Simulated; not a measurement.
Consider the isomerisation: `[CH3][Zn][SiH2]N` → `C[SiH2][Zn][NH2]`.

Gas-phase electronic energies from the program, PBE0-D4/def2-TZVP geometries. CCSD(T)/CBS adds triple-zeta CCSD(T) − MP2 to the extrapolated MP2 energy (def2 sets, frozen cores). DFT in def2-TZVPP. B3LYP here is the variant with VWN-RPA as its local correlation; programs differ in this. HSE06 is defined as in plane-wave codes. Scalar relativity is left out up to krypton. Each species was taken in one conformer, which may not be the lowest.

| level | ΔE (kJ/mol) | difference from CCSD(T)/CBS |
| --- | --- | --- |
| LDA (SPW92) | -3.9 | -2.1 |
| PBE-D4 | -3.2 | -1.4 |
| revPBE-D4 | -2.4 | -0.6 |
| BLYP-D4 | -1.4 | 0.4 |
| r2SCAN-D4 | -3.4 | -1.6 |
| B97M-V | 0.0 | 1.8 |
| B3LYP-D4 | 0.6 | 2.4 |
| r2SCANh-D4 | -2.3 | -0.5 |
| r2SCAN0-D4 | -0.8 | 1.0 |
| HSE06-D4 | -0.5 | 1.3 |
| BHLYP-D4 | 2.8 | 4.6 |
| CAM-B3LYP-D4 | 0.3 | 2.1 |
| ωB97X-V | -0.9 | 0.9 |
| ωB97M-V | 1.5 | 3.3 |
| B2PLYP | -0.6 | 1.2 |
| PBE-QIDH | -0.4 | 1.4 |
| PBE | -2.9 | -1.1 |
| revPBE | -2.4 | -0.6 |
| r2SCAN | -3.3 | -1.5 |
| PBE0 | -0.3 | 1.5 |
| B3LYP | 1.0 | 2.8 |
| r2SCANh | -2.2 | -0.4 |
| r2SCAN0 | -0.6 | 1.2 |
| HSE06 | -0.3 | 1.5 |
| BHLYP | 3.2 | 5.0 |
| CAM-B3LYP | 0.6 | 2.4 |
| LC-ωPBE | -1.5 | 0.3 |
| RPA@PBE/def2-TZVPP | 0.2 | 2.0 |
| CCSD/def2-SVP | 4.5 | 6.3 |
| CCSD(T)/def2-SVP | 4.4 | 6.2 |
| MP2/def2-TZVPP | -1.5 | 0.3 |
| SCS-MP2/def2-TZVPP | -0.6 | 1.2 |
| CCSD/def2-TZVPP | 0.0 | 1.8 |
| CCSD(T)/def2-TZVPP | -1.0 | 0.8 |
| HF/def2-QZVPP | 4.0 | 5.8 |
| MP2/def2-QZVPP | -2.3 | -0.5 |
| SCS-MP2/def2-QZVPP | -1.5 | 0.3 |
| HF/CBS(def2) | 3.8 | 5.6 |
| MP2/CBS(def2) | -2.2 | -0.4 |
| CCSD/CBS(def2) | -0.8 | 1.0 |
| CCSD(T)/CBS | -1.8 | 0 |

Largest T1 diagnostic among the species: 0.014.

At CCSD(T), def2-SVP lies +6.2 kJ/mol from the extrapolated value and def2-TZVPP +0.8 kJ/mol. Leaving LDA and LC-ωPBE aside and taking each functional with its dispersion term where it has one, the values spread over 6.2 kJ/mol, from r2SCAN-D4 to BHLYP-D4.

CCSD(T)/CBS has its own doubt, a few kJ/mol, so smaller differences from it don't rank the levels.

Wall-clock times of runs on species here (11 atoms): revPBE-D4/def2-TZVPP single point (2 runs), 2 to 4.2 s each; LC-wPBE/def2-TZVPP single point (2 runs), 2.7 to 6 s each; CAM-B3LYP-D4/def2-TZVPP single point (2 runs), 3.8 to 10 s each; r2SCANh-D4/def2-TZVPP single point (2 runs), 5.5 to 12 s each; B97M-V/def2-TZVPP single point (2 runs), 9.5 to 15 s each; PBE0-D4/def2-TZVP vibrational analysis (2 runs), 2.3 to 4.9 min each. They ran on 4 threads of Arm Neoverse V2 or Intel Xeon at 2.5 GHz. The hosts were shared, so the times are rough. The program was a development build.
